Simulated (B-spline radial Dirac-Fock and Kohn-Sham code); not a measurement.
**Atomic actinium: differential elastic cross section for positrons at 9.38 keV**

These are calculated numbers from a radial atomic solver; the model is relativistic (Dirac) partial waves in the static field of the Dirac-Fock atom, without polarisation or absorption potentials.

```
θ (°)  dσ/dΩ (a₀²/sr)
    5            28.9
   10            3.75
   15            1.12
   20           0.473
   25           0.238
   30           0.136
   35          0.0859
   40          0.0576
   45          0.0405
   50          0.0296
   55          0.0222
   60          0.0171
   65          0.0135
   70          0.0108
   75         0.00882
   80         0.00731
   85         0.00615
   90         0.00524
   95         0.00452
  100         0.00395
  105         0.00349
  110         0.00312
  115         0.00281
  120         0.00255
  125         0.00235
  130         0.00217
  135         0.00203
  140         0.00191
  145         0.00181
  150         0.00173
  155         0.00166
  160         0.00161
  165         0.00157
  170         0.00155
  175         0.00153
```

The total elastic cross section is 4.72 a₀², the first transport cross section 0.103 a₀² and the second, weighted with (3/2) sin²θ, 0.217 a₀². The mean deflection is ⟨1 − cos θ⟩ = 0.0217, and 0.37 % of the collisions scatter beyond 90°.

Phase shifts modulo π (rad) for κ = −1 to −5: 1.220, -0.804, -0.022, 0.542, 0.964.
